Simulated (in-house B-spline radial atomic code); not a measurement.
Orbital energies and mean radii along the 38-electron series, configuration [Kr] 4d2. The effective charge is n√(-2ε), a non-relativistic measure. Computed with an all-electron radial atomic-structure program (B-spline basis): non-relativistic Hartree-Fock, average of the configuration, point nuclei.

For ions that NIST doesn't list, the configuration is carried over from the isoelectronic series.

This level leaves out relativity, spin-orbit splitting included, which matters for heavy ions.

```
  ion    Z  energy of 3s (Eh)  mean radius of 3s (bohr)  energy of 4d (Eh)  mean radius of 4d (bohr)  effective charge of 3s
Db67+  105            -377.58                   0.14456            -172.31                    0.2587                   82.44
Sg68+  106            -386.82                   0.14303            -177.04                   0.25551                  83.443
Bh69+  107            -396.18                   0.14154            -181.82                    0.2524                  84.447
Hs70+  108            -405.65                   0.14007            -186.67                   0.24937                   85.45
Mt71+  109            -415.23                   0.13863            -191.57                   0.24641                  86.453
Ds72+  110            -424.92                   0.13723            -196.55                   0.24352                  87.456
Rg73+  111            -434.72                   0.13585            -201.58                   0.24069                  88.459
Cn74+  112            -444.64                   0.13449            -206.68                   0.23794                  89.462
```

(1) How does the screening of 3s change?

Answers

(1) Z less the effective charge goes from 22.56 at Z = 105 to 22.54 at Z = 112.

Run times: 8 timed runs behind this took 0.04 to 0.14 s of wall time each (median 0.07 s), on one thread (processor not recorded).
